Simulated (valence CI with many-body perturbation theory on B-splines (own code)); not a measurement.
The numbers below are computed, except where a source is named.
# Md XXXIX: what the settings do

Level of theory: configuration interaction combined with many-body perturbation theory (CI+MBPT): three valence electrons over a frozen Dirac-Fock core [Kr] 4d10 4f14, radial functions for each j: 6 s, 6 p, 5 d, 3 f, 1 g, with the one-electron correlation potential Σ1, the two-electron term Σ2, the three-electron term Σ3, Breit, model QED; selected CI, second order for the rest, scaled by the run's own slope (own B-spline code, finite nucleus).

No measured spectrum was set against this ion. As an estimate, large intervals hold to a few tenths of a per cent, small ones and those within an open d or f shell to about a per cent. The list stops below the first excitations out of the core.

The reference run has the lowest level (5s^2 5p1/2) J=1/2 and an ionisation energy of 1498.58 eV. Its largest variational space holds 1857 state functions.

Levels are named by their leading jj configuration (3d3/2^4 stands for four electrons in 3d with j = 3/2), which in mixed levels can hold well under half, so a name can repeat and another be missing. Letters in brackets count levels of one name in rising energy.

Changed runs:
A. QED terms on → off
B. scale of Σ1 1 → 0.9
C. scale of Σ1 1 → 1.1
D. start configuration 5s2 5p1 → 5s3 (bad on purpose)

Excitation energies of the reference run in cm⁻¹, and shifts in cm⁻¹:

```csv
Level,Reference,A,B,C
(5s 5p1/2^2) J=1/2,702426,+9328,+19,-19
(5s^2 5p3/2) J=3/2,1090760,-263,-673,+674
(5s 5p1/2 5p3/2) J=3/2 [a],1711330,+9026,-647,+647
(5s 5p1/2 5p3/2) J=5/2,1763090,+8986,-653,+653
(5s 5p1/2 5p3/2) J=3/2 [b],1828040,+8869,-658,+659
(5s 5p1/2 5p3/2) J=1/2,1833890,+8986,-653,+653
Ionisation energy (eV),1498.58,+0.17,-0.33,+0.33
```

Run D: It gave no result: a shell was given more electrons than it holds. The program said: "a valence shell holds more than 4l+2 electrons".

Run times: 4 of the runs behind this took 64 to 67 s of wall time each, on one thread of Arm Neoverse V1. The hosts were shared with other jobs, which can slow a run.
